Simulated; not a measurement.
The fermium ion Fm92+, 8 electrons, occupied as [He] 2s2 2p4.

All-electron calculation, scalar-relativistic Kohn-Sham, SCAN, spin-polarised, spherical densities, finite nucleus; open shells are filled with parallel spins first (spin-orbit coupling, left out, can overturn this in heavy ions); meta-GGA in the generalised Kohn-Sham scheme; Fermi nuclear charge, rms radius 5.89 fm (estimated from 0.836 A^(1/3) + 0.57 fm). Program: a radial shooting solver on a logarithmic mesh with Libxc functionals.

Energy parts (eV):
part                       energy
total                  -535345.65
kinetic                 717944.06
electron-nucleus      -1271021.25
Hartree                  22427.98
exchange-correlation     -4696.44

Orbitals (lengths in bohr, moments of r in powers of bohr):
orbital  occ.  eigenvalue (eV)  <1/r>      <r^2>       <r^4>
1s up       1        -154077.3  143.9  0.0002042   1.229e-07
1s down     1        -154014.1  144.0  0.0002041   1.227e-07
2s up       1        -38046.09  34.72   0.002904  0.00001476
2s down     1        -37943.01  34.66   0.002910  0.00001483
2p up       3        -32673.82  27.54   0.002677  0.00001413
2p down     1        -32556.88  27.51   0.002686  0.00001423

The highest occupied level is 2p down at -32557 eV. Spin moment in Bohr magnetons: 2. The density falls to 0.001 e/bohr^3 at r = 0.23 bohr. Summed over all electrons, <r^2> = 0.01694 bohr^2, which gives a Langevin (diamagnetic) susceptibility term of -0.0134 x 10^-6 cm^3/mol. The spin density at the nucleus is -1156 e/bohr^3 (1s -3951, 2s 2794).

The calculation behind this took 0.1 s (wall time) on one thread (processor not recorded).
